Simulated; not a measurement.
The same redistribution along the group N, As, Sb.

Gas-phase electronic energies from the program, PBE0-D4/def2-TZVP geometries. CCSD(T)/CBS is the MP2 limit (def2-TZVPP, def2-QZVPP) plus CCSD(T) − MP2 in def2-TZVPP, frozen cores. This one scheme is used for every species. DFT in def2-TZVPP. B3LYP here is the variant with VWN-RPA as its local correlation; programs differ in this. Elements past krypton have def2 core potentials. For As, Sb outer-core shells are correlated without core-valence functions, which leaves a few kJ/mol of doubt a bond. Scalar relativity is left out up to krypton. Each species was taken in one conformer, which may not be the lowest.

| reaction | CCSD(T)/CBS(def2) (kJ/mol) |
| --- | --- |
| `CCN[SiH3]` + `OB(Cl)Cl` → `N[SiH3]` + `CCOB(Cl)Cl` | 3 |
| `CC[AsH][SiH3]` + `OB(Cl)Cl` → `[SiH3][AsH2]` + `CCOB(Cl)Cl` | ? |
| `C[CH2][SbH][SiH3]` + `OB(Cl)Cl` → `[SiH3][SbH2]` + `CCOB(Cl)Cl` | 49 |

Fill in the missing values. (Estimate.)

Computed: `CC[AsH][SiH3]` + `OB(Cl)Cl` → `[SiH3][AsH2]` + `CCOB(Cl)Cl`: +42.1 kJ/mol.

Largest T1 diagnostic: 0.014, for `[SiH3][SbH2]`.

Wall times of runs on species here (5 to 13 atoms): PBE0-D4/def2-TZVPP single point (8 runs), 0.6 to 39 s each; PBE0-D4/def2-TZVP vibrational analysis (7 runs), 15 s to 5 min each. They ran on 2 to 4 threads of various AMD EPYC and Arm Neoverse processors (where recorded). Some hosts were shared, and the program was a development build.
